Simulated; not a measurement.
The numbers below are computed, except where a source is named.
Polarisability of the actinium ion Ac2+, [Rn] 7s1, at imaginary frequency. Code: a radial shooting solver on a logarithmic mesh with Libxc functionals. Model: scalar-relativistic Kohn-Sham, LDA (Slater exchange, Perdew-Wang correlation), spin-unpolarised, spherical densities, finite nucleus; Fermi nuclear charge, rms radius 5.6697 fm. Response by self-consistent Sternheimer equations with the Hartree and adiabatic LDA kernel, the relativistic mass of each level held fixed and spin-orbit coupling left out.

| w (hartree) | alpha1(iw) (bohr^3) | alpha2(iw) (bohr^5) |
|---|---|---|
| 0.00266 | 48.68 | 2601 |
| 0.0143 | 48.43 | 1678 |
| 0.0360 | 47.10 | 708.9 |
| 0.0697 | 43.32 | 399.9 |
| 0.118 | 36.40 | 298.1 |
| 0.186 | 27.80 | 240.7 |
| 0.280 | 20.08 | 188.5 |
| 0.413 | 14.35 | 137.4 |
| 0.605 | 10.20 | 92.75 |
| 0.892 | 6.968 | 58.12 |
| 1.35 | 4.385 | 33.32 |
| 2.12 | 2.480 | 16.83 |
| 3.59 | 1.218 | 7.059 |
| 6.94 | 0.4593 | 2.212 |
| 17.5 | 0.1063 | 0.3931 |

Static values: alpha1 = 48.69 bohr^3 (7.215 angstrom^3; uncoupled 71.92), alpha2 = 2658 bohr^5, alpha3 = 9960 bohr^7. C6 = 447.9, C8 = 29690, triple-dipole C9 = 14390 atomic units. One-pole (London) frequency 4 C6 / (3 alpha1^2) = 0.252 hartree, against 0.550 for minus the highest occupied eigenvalue.

Cost: the calculation behind this needed 1.9 s on one thread (processor not recorded).
